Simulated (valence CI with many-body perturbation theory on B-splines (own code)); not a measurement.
Th⁵⁹⁺: fill in the table

Level of theory: valence CI with perturbative core correlation (CI+MBPT): three valence electrons over a frozen Dirac-Fock core [Ar] 3d10, a basis of 11 s, 11 p, 9 d, 7 f, 5 g, 2 h, 1 i functions for each j, with the one-electron correlation potential Σ1, the two-electron term Σ2, the three-electron term Σ3, Breit, model QED; selected CI, second order for the rest (own B-spline code, finite nucleus).

The last digits are not significant, and no measured levels were compared; by estimate large intervals hold to a few tenths of a per cent, small ones and those within an open d or f shell to about a per cent.

| Level | E (Ry) |
| --- | --- |
| (4s^2 4p1/2) J=1/2 | 0.000 |
| (4s 4p1/2^2) J=1/2 | ? |
| (4s^2 4p3/2) J=3/2 | 20.614 |
| (4s 4p1/2 4p3/2) J=3/2 [a] | 29.620 |
| (4s 4p1/2 4p3/2) J=5/2 | ? |
| (4s 4p1/2 4p3/2) J=3/2 [b] | ? |
| (4s 4p1/2 4p3/2) J=1/2 | ? |
| (4s^2 4d3/2) J=3/2 | 36.827 |
| (4s^2 4d5/2) J=5/2 | 40.916 |
| (4p1/2^2 4p3/2) J=3/2 | 41.936 |
| (4s 4p1/2 4d3/2) J=3/2 [a] | ? |
| (4s 4p1/2 4d3/2) J=5/2 | 45.825 |
| (4s 4p1/2 4d3/2) J=1/2 | 47.087 |
| (4s 4p1/2 4d3/2) J=3/2 [b] | 47.301 |
| (4s 4p1/2 4d5/2) J=5/2 [a] | 50.071 |
| (4s 4p1/2 4d5/2) J=7/2 | 50.695 |
| (4s 4p3/2^2) J=5/2 | 50.747 |
| (4s 4p1/2 4d5/2) J=5/2 [b] | ? |
| (4s 4p1/2 4d5/2) J=3/2 | 51.439 |
| (4s 4p3/2^2) J=1/2 | 52.372 |

Levels are named by their leading jj configuration (3d3/2^4 stands for four electrons in 3d with j = 3/2), which in mixed levels can hold well under half, so a name can repeat and another be missing. Letters in brackets count levels of one name in rising energy.

Question: The levels stand in rising order. What does the calculation give for the missing energies?

Answer: (4s 4p1/2^2) J=1/2 10.386; (4s 4p1/2 4p3/2) J=5/2 30.472; (4s 4p1/2 4p3/2) J=3/2 [b] 31.611; (4s 4p1/2 4p3/2) J=1/2 31.790; (4s 4p1/2 4d3/2) J=3/2 [a] 45.030; (4s 4p1/2 4d5/2) J=5/2 [b] 51.275.

The calculation behind this took 2.5 min (wall time) on one thread of Intel Xeon Platinum 8259CL (Skylake/Cascade Lake). The host was shared with other jobs.
